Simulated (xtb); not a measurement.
HAl, charge -2, singlet, at the geometry of the source list (GFN-xTB shapes and energies of metal compounds can be far from the true ones) (a state made from the parent by changing its charge); xtb with GFN1-xTB.

Input for xtb:
```
$ xtb mol.xyz --gfn 1 --chrg -2 --uhf 0 --json

# file mol.xyz
2

Al     0.44950000     0.13630000    -0.65720000
H     -0.44950000    -0.13630000     0.65720000
```

Output, abridged:

```
   ID    Z sym.   atoms
    1   13 Al     1
    2    1 H      2

           -------------------------------------------------
          |                Calculation Setup                |
           -------------------------------------------------

           -------------------------------------------------
          |                 G F N 1 - x T B                 |
           -------------------------------------------------

          ...................................................
          :                      SETUP                      :
          :.................................................:
          :  # basis functions                  12          :
          :  # atomic orbitals                  11          :
          :  # shells                            5          :
          :  # electrons                         6          :
          :  # halogen bonds                     0          :
          :  max. iterations                   250          :
          :  Hamiltonian                  GFN1-xTB          :
          :  restarted?                      false          :
          :  GBSA solvation                  false          :
          :  PC potential                    false          :
          :  electronic temp.          300.0000000     K    :
          :  accuracy                    1.0000000          :
          :  -> integral cutoff          0.2500000E+02      :
          :  -> integral neglect         0.1000000E-07      :
          :  -> SCF convergence          0.1000000E-05 Eh   :
          :  -> wf. convergence          0.2000000E-04 e    :
          :  Broyden damping             0.4000000          :
          :  net charge                         -2          :
          :  unpaired electrons                  0          :
          ...................................................

 iter      E             dE          RMSdq      gap      omega  full diag
   1     -1.9288367 -0.192884E+01  0.150E+01    0.00       0.0  T
   2     -1.9428440 -0.140073E-01  0.974E+00    0.00       1.0  T
   3     -1.9761342 -0.332902E-01  0.208E+00    0.00       1.0  T
   4     -1.9561579  0.199763E-01  0.444E+00    0.00       1.0  T
   5     -1.9845655 -0.284076E-01  0.121E-01    0.00       1.0  T
   6     -1.9845686 -0.307218E-05  0.102E-01    0.00       1.0  T
   7     -1.9845816 -0.130705E-04  0.628E-03    0.00      11.3  T
   8     -1.9845816 -0.274857E-07  0.110E-03    0.00      64.0  T
   9     -1.9845817 -0.137128E-08  0.226E-04    0.00     312.4  T
  10     -1.9845817 -0.483469E-10  0.889E-07    0.00   79512.6  T
  11     -1.9845817 -0.677236E-13  0.136E-10    0.00  100000.0  T

   *** convergence criteria satisfied after 11 iterations ***

         :::::::::::::::::::::::::::::::::::::::::::::::::::::
         ::                     SUMMARY                     ::
         :::::::::::::::::::::::::::::::::::::::::::::::::::::
         :: total energy              -1.981894712369 Eh    ::
         :: gradient norm              0.138561885114 Eh/a0 ::
         :: HOMO-LUMO gap              0.000000000000 eV    ::
         ::.................................................::
         :: SCC energy                -1.984581650890 Eh    ::
         :: -> electrostatic          -0.379477455561 Eh    ::
         :: repulsion energy           0.002851036985 Eh    ::
         :: dispersion energy         -0.000164098464 Eh    ::
         :: halogen bond corr.         0.000000000000 Eh    ::
         :: add. restraining           0.000000000000 Eh    ::
         :: total charge              -2.000000000000 e     ::
         :::::::::::::::::::::::::::::::::::::::::::::::::::::

           -------------------------------------------------
          |                Property Printout                |
           -------------------------------------------------

    * Orbital Energies and Occupations

         #    Occupation            Energy/Eh            Energy/eV
      -------------------------------------------------------------
         1        2.0000           -1.0225462             -27.8249
         2        2.0000           -0.6643750             -18.0786
         3        1.0000           -0.6489269             -17.6582 (HOMO)
         4        1.0000           -0.6489269             -17.6582 (LUMO)
         5                         -0.6018515             -16.3772
         6                         -0.5997951             -16.3213
         7                         -0.5997951             -16.3213
         8                         -0.5997951             -16.3213
         9                         -0.5997951             -16.3213
        10                          0.1692269               4.6049
        11                          0.6210762              16.9003
      -------------------------------------------------------------
                  HL-Gap            0.0000000 Eh            0.0000 eV
             Fermi-level           -0.6489269 Eh          -17.6582 eV

  Mulliken/CM5 charges         n(s)   n(p)   n(d)
     1Al   -2.87787 -2.94602   2.082  3.788  0.008
     2H     0.87787  0.94602   0.122  0.000  0.000

Wiberg/Mayer (AO) data.
largest (>0.10) Wiberg bond orders for each atom

 ---------------------------------------------------------------------------
     #   Z sym  total        # sym  WBO       # sym  WBO       # sym  WBO
 ---------------------------------------------------------------------------
     1  13 Al   0.225 --     2 H    0.225
     2   1 H    0.225 --     1 Al   0.225
 ---------------------------------------------------------------------------

 dipole moment from electron density (au)
     X       Y       Z
  -2.8540  -0.8654   4.1728  total (Debye):   13.037

           -------------------------------------------------
          | TOTAL ENERGY               -1.981894712369 Eh   |
          | GRADIENT NORM               0.138561885114 Eh/α |
          | HOMO-LUMO GAP               0.000000000000 eV   |
           -------------------------------------------------

normal termination of xtb
```
